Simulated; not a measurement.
Results of a calculation; reference values are marked as such.
Ir2+, configuration [Kr] 4d10 4f14 5s2 5p5 5d7 5f1 (not the ground configuration). Level of theory: scalar-relativistic Kohn-Sham, MS2 meta-GGA, spin-polarised, spherical densities, finite nucleus; open shells are filled with parallel spins first (spin-orbit coupling, left out, can overturn this in heavy ions); meta-GGA in the generalised Kohn-Sham scheme; Fermi nuclear charge, rms radius 5.4032 fm (a radial shooting solver on a logarithmic mesh with Libxc functionals).

Normalised radial functions P(r) = r R(r), r in bohr:

r,4f up,4f down
0.0008986,0.0000,0.0000
0.001247,0.0000,0.0000
0.001718,0.0000,0.0000
0.002366,0.0000,0.0000
0.003284,0.0000,0.0000
0.004522,0.0000,0.0000
0.006228,0.0000,0.0000
0.008645,0.0001,0.0001
0.01191,0.0002,0.0002
0.0164,0.0007,0.0007
0.02276,0.0022,0.0022
0.03134,0.0066,0.0067
0.04351,0.0196,0.0197
0.05992,0.0528,0.0529
0.08252,0.1308,0.1312
0.1146,0.2963,0.2973
0.1578,0.5741,0.5759
0.2172,0.9442,0.9471
0.3016,1.2877,1.2913
0.4153,1.3949,1.3985
0.5719,1.1943,1.1965
0.794,0.7931,0.7906
1.093,0.4063,0.4003
1.506,0.1531,0.1466
2.09,0.0368,0.0347
2.879,0.0053,0.0050
3.964,0.0004,0.0003
5.503,0.0000,0.0000
7.578,0.0000,0.0000
10.44,0.0000,0.0000
14.49,0.0000,0.0000

4f up: eigenvalue -91.014 eV, 0 radial nodes, <r> = 0.535 bohr, 90 % of the charge inside 0.868 bohr. 4f down: eigenvalue -90.355 eV, 0 radial nodes, <r> = 0.532 bohr, 90 % of the charge inside 0.861 bohr.

The run behind this took 0.28 s of wall time on one thread (processor not recorded).
